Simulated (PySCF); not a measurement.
## Telling isomers of C$_{6}$H$_{11}$FOSi apart by NMR

Calculated, not measured (PySCF 2.14.0 with density-fitted response routines): GFN2-xTB structure, shieldings: GIAO PBE0/pcSseg-1. Rapidly exchanging positions averaged, single conformer, no solvent model, relativity neglected.

Shifts are taken against calculated references (same method and geometry level): 1H, 13C vs TMS. Splittings of carbon signals by F and P are missing where no couplings were computed. Where no couplings were computed, multiplicities follow the n + 1 count of equivalent neighbours, and m marks all less simple cases (inequivalent or close neighbours, rings, F or P nearby). Shifts are as computed. Against solution values, carbons near 30 ppm lie about +3 ppm off and those near 130 ppm about +5 ppm. Of 1309 compounds with measured shifts, 239 miss one by over three times the rms of a fit or turn the order of signals round; such compounds aren't used in these exercises.

(1) Tabulate the signals of `C/C=C1\[SiH2][C@@H](OC)[C@H]1F`, `F[C@@H]1COC[C@]12C[C@H]2[SiH3]`, `C=C(C)[Si@@H](C=O)[C@@H](C)F` and their relative energies.

(2) What is the quickest way to tell C/C=C1\[SiH2][C@@H](OC)[C@H]1F from C=C(C)[Si@@H](C=O)[C@@H](C)F?

(3) What is the quickest way to tell C/C=C1\[SiH2][C@@H](OC)[C@H]1F from F[C@@H]1COC[C@]12C[C@H]2[SiH3]?

(4) What is the quickest way to tell F[C@@H]1COC[C@]12C[C@H]2[SiH3] from C=C(C)[Si@@H](C=O)[C@@H](C)F?

Results:

(1) 
```json
{"SMILES": "C/C=C1\\[SiH2][C@@H](OC)[C@H]1F", "carbon types": "1×C 3×CH 2×CH3", "δC": "150.9, 147.7, 97.7, 77.2, 64.8, 24.5", "δH": "7.02 (m, 1H), 5.42 (m, 1H), 4.69 (m, 1H), 4.66 (m, 1H), 3.81 (m, 1H), 3.75 (s, 3H), 1.97 (d, 3H)", "E rel. (kcal/mol)": "15.9"}
{"SMILES": "F[C@@H]1COC[C@]12C[C@H]2[SiH3]", "carbon types": "1×C 2×CH 3×CH2", "δC": "104.4, 78.6, 76.0, 33.6, 13.8, 12.7", "δH": "4.87 (m, 1H), 4.68 (m, 1H), 4.13 (m, 1H), 4.05 (m, 1H), 3.89 (d, 3H), 3.75 (m, 1H), 1.55 (m, 1H), 0.27 (m, 1H), 0.22 (m, 1H)", "E rel. (kcal/mol)": "1.5"}
{"SMILES": "C=C(C)[Si@@H](C=O)[C@@H](C)F", "carbon types": "1×C 2×CH 1×CH2 2×CH3", "δC": "248.5, 150.0, 133.9, 86.9, 27.6, 22.4", "δH": "12.53 (m, 1H), 6.06 (br s, 1H), 5.47 (m, 1H), 5.21 (br s, 1H), 4.26 (m, 1H), 2.22 (s, 3H), 1.71 (m, 3H)", "E rel. (kcal/mol)": "0.0"}
```

Energies are electronic energies at PBE0/pcSseg-1 on these geometries, without zero-point or thermal terms, each for the one conformer computed, which needn't be the lowest.

(2) Both give the same number of carbon signals, but DEPT or the intensities differ. The first has an alkene CH at 150.9 ppm, the second a carbonyl carbon (CH) at 248.5 ppm. In the proton spectra the most deshielded non-exchanging signals are 7.02 (m, 1H) and 12.53 (m, 1H).

(3) Both give the same number of carbon signals, but DEPT or the intensities differ. The first has a fully substituted alkene carbon (C) at 147.7 ppm, the second an sp3 CH2 bonded to O at 78.6 ppm. Their most deshielded carbons lie at 150.9 and 104.4 ppm. In the proton spectra the most deshielded non-exchanging signals are 7.02 (m, 1H) and 4.87 (m, 1H).

(4) Both give the same number of carbon signals, but DEPT or the intensities differ. The first has a three-membered-ring carbon (C) at 33.6 ppm, the second a carbonyl carbon (CH) at 248.5 ppm. Their most deshielded carbons lie at 104.4 and 248.5 ppm. In the proton spectra the most deshielded non-exchanging signals are 4.87 (m, 1H) and 12.53 (m, 1H).

Time and hardware: 3 timed runs behind this (PBE0/pcSseg-1 NMR shielding; inputs of 20 atoms) took 48 to 81 s of wall time each, on one thread of Arm Neoverse N1 or Arm Neoverse V1. The hosts were shared, so the times are rough.
